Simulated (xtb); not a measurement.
xtb input (GFN2-xTB):

```bash
xtb mol.xyz --gfn 2 --sp --chrg 1 --uhf 0
```
mol.xyz:
```
2

Cd    -0.00000000    -0.00000000    -0.31889748
F      0.00000000     0.00000000     1.70078657
```

End of the output:

```
         :::::::::::::::::::::::::::::::::::::::::::::::::::::
         ::                     SUMMARY                     ::
         :::::::::::::::::::::::::::::::::::::::::::::::::::::
         :: total energy              -4.744554134585 Eh    ::
         :: gradient norm              0.014221681025 Eh/a0 ::
         :: HOMO-LUMO gap              1.866035121695 eV    ::
         ::.................................................::
         :: SCC energy                -4.745196573698 Eh    ::
         :: -> isotropic ES            0.249378684177 Eh    ::
         :: -> anisotropic ES         -0.000309310495 Eh    ::
         :: -> anisotropic XC         -0.002175985698 Eh    ::
         :: -> dispersion             -0.000395661900 Eh    ::
         :: repulsion energy           0.000642439112 Eh    ::
         :: add. restraining           0.000000000000 Eh    ::
         :: total charge               1.000000000000 e     ::
         :::::::::::::::::::::::::::::::::::::::::::::::::::::

           -------------------------------------------------
          |                Property Printout                |
           -------------------------------------------------

    * Orbital Energies and Occupations

         #    Occupation            Energy/Eh            Energy/eV
      -------------------------------------------------------------
         1        2.0000           -1.1520268             -31.3482
         2        2.0000           -0.8829179             -24.0254
         3        2.0000           -0.8461915             -23.0260
         4        2.0000           -0.8461915             -23.0260 (HOMO)
         5                         -0.7776159             -21.1600 (LUMO)
         6                         -0.4213816             -11.4664
         7                         -0.4213816             -11.4664
         8                         -0.1886595              -5.1337
      -------------------------------------------------------------
                  HL-Gap            0.0685755 Eh            1.8660 eV
             Fermi-level           -0.8119037 Eh          -22.0930 eV

     #   Z          covCN         q      C6AA      α(0)
     1  48 Cd       0.667     0.851   416.853    47.898
     2   9 F        0.667     0.149     8.203     3.381

 Mol. C6AA /au·bohr⁶  :        525.323603
 Mol. C8AA /au·bohr⁸  :      43128.784638
 Mol. α(0) /au        :         51.279110

Wiberg/Mayer (AO) data.
largest (>0.10) Wiberg bond orders for each atom

 ---------------------------------------------------------------------------
Note: The following floating-point exceptions are signalling: IEEE_DENORMAL
normal termination of xtb
     #   Z sym  total        # sym  WBO       # sym  WBO       # sym  WBO
 ---------------------------------------------------------------------------
     1  48 Cd   1.386 --     2 F    1.386
     2   9 F    1.386 --     1 Cd   1.386
 ---------------------------------------------------------------------------

Topologies differ in total number of bonds
Writing topology from bond orders to xtbtopo.mol

molecular dipole:
                 x           y           z       tot (Debye)
 q only:        0.000       0.000      -0.033
   full:       -0.000      -0.000      -0.860       2.186
molecular quadrupole (traceless):
                xx          xy          yy          xz          yz          zz
 q only:       -0.926       0.000      -0.926       0.000       0.000       1.851
  q+dip:       -0.768       0.000      -0.768       0.000      -0.000       1.536
   full:        0.372       0.000       0.372       0.000      -0.000      -0.745

           -------------------------------------------------
          | TOTAL ENERGY               -4.744554134585 Eh   |
          | GRADIENT NORM               0.014221681025 Eh/α |
          | HOMO-LUMO GAP               1.866035121695 eV   |
           -------------------------------------------------

------------------------------------------------------------------------
------------------------------------------------------------------------
 total:
 SCF:
```

This state (charge 1, singlet) is run at the relaxed geometry of the species with charge 0 and multiplicity 2.
